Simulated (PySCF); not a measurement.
CH10Ge2OSi

CH10Ge2OSi is a small molecule, neutral, singlet. The structure, one conformer, was relaxed in the gas phase by PBE0-D3(BJ)/def2-SVP. No frequency run checks that it is a minimum.

SMILES: [CH3][GeH]([GeH3])[O][SiH3]

```xyz
15

Ge    0.333    0.702    0.729
O    -1.291   -0.043    0.866
Si   -2.111   -1.237    0.070
C     0.214    2.125   -0.595
Ge    1.925   -1.022    0.087
H     0.623    1.263    2.136
H    -2.389   -0.855   -1.352
H    -3.405   -1.476    0.770
H    -1.320   -2.510    0.051
H    -0.573    2.838   -0.309
H    -0.026    1.707   -1.583
H     1.173    2.662   -0.662
H     2.010   -2.129    1.152
H     1.502   -1.653   -1.253
H     3.323   -0.398   -0.092
```
(Å; atoms numbered from 1)

Shieldings: GIAO PBE0/pcSseg-1. Shifts are against computed references at the same level: C TMS (σ 184.4 ppm), H TMS (σ 31.27 ppm), Si TMS (σ 352.0 ppm). Core levels by delta-SCF with SCAN, pcX-2 on the ionised atom and pcseg-1 elsewhere, spin-free X2C (2p3/2 is the spin-free 2p value less a third of a first-order spin-orbit splitting); from the vacuum level, for chosen atoms.

Task: Give the NMR and core-level values of the distinct atoms.

Result: 
```
      atoms               bonded to  σ (ppm)  δ (ppm)  core level (eV)
        Ge1  1 C + 1 Ge + 1 O + 1 H   1288.9        -                -
         O2             1 Ge + 1 Si    326.5        -        1s 537.00
        Si3               1 O + 3 H    389.4    -37.4     2p3/2 107.11
         C4              1 Ge + 3 H    181.5      2.9        1s 290.33
        Ge5              1 Ge + 3 H   1668.8        -                -
         H6                    1 Ge    25.70     5.57                -
   H7 H8 H9                    1 Si    26.31     4.95                -
H10 H11 H12                     1 C    30.60     0.67                -
H13 H14 H15                    1 Ge    27.61     3.66                -
```

Values are those of this one static structure, with the three H of a rotating XH3 group averaged; atoms that internal rotation interchanges would show their mean in an NMR spectrum.

Task: By CAM-B3LYP/def2-SVPD (TDDFT singlets, Tamm-Dancoff triplets, ionisation by delta-SCF), where does absorption start, and what does vertical ionisation take?

Result: The lowest singlet lies at 6.44 eV (f 0.017), the strongest of the first 6 at 7.45 eV (f 0.253), the lowest triplet at 5.89 eV; vertical ionisation takes 9.66 eV.

Shieldings and excitations lack spin-orbit coupling, which matters at and next to atoms heavier than Zn.

The 3 runs behind this took 4.6 min in all, one thread each of Arm Neoverse V1 on a shared host, launched as `OMP_NUM_THREADS=1 python cluster_run.py task.json out`.
